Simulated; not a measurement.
The numbers below are computed, except where a source is named.
Ionisation of neutral polonium, [Hg] 6p4, to Po+, [Hg] 6p3, under several functionals. Scalar-relativistic Kohn-Sham, spin-polarised, spherical densities, point nucleus; open shells are filled with parallel spins first (spin-orbit coupling, left out, can overturn this in heavy ions); a radial shooting solver on a logarithmic mesh with Libxc functionals.

| functional | E(Po) (hartree) | Exc (hartree) | IE (eV) | -e(HOMO) (eV) | <r> HOMO (bohr) | IE error (eV) |
|---|---|---|---|---|---|---|
| BLYP | -22193.8373 | -403.8889 | 8.321 | 4.932 | 2.877 | -0.097 |
| B86b exchange with PBE correlation | -22194.2343 | -404.3116 | 8.242 | 4.945 | 2.851 | -0.176 |
| LDA (Slater exchange, Perdew-Zunger correlation) | -22181.0300 | -391.1736 | 8.665 | 5.292 | 2.842 | +0.247 |
| AM05 | -22181.5285 | -391.6808 | 8.164 | 4.885 | 2.853 | -0.254 |
| RPBE | -22193.3412 | -403.4283 | 8.083 | 4.806 | 2.873 | -0.335 |
| PBE | -22192.7371 | -402.8189 | 8.217 | 4.919 | 2.856 | -0.201 |
| LDA (Slater exchange, Perdew-Wang correlation) | -22181.0212 | -391.1647 | 8.619 | 5.250 | 2.844 | +0.201 |

NIST Atomic Spectra Database: 8.418 eV (measured). Closest: BLYP. The Delta-SCF values span 0.58 eV, the total energies 13.21 hartree. The highest occupied level is 6p. Open shells are spherical and high-spin; term and fine-structure splittings are not resolved. Spin-orbit splitting is averaged out at the scalar-relativistic level.

Cost: 14 timed runs behind this took 0.37 to 0.49 s of wall time each (median 0.41 s), on one thread (processor not recorded).
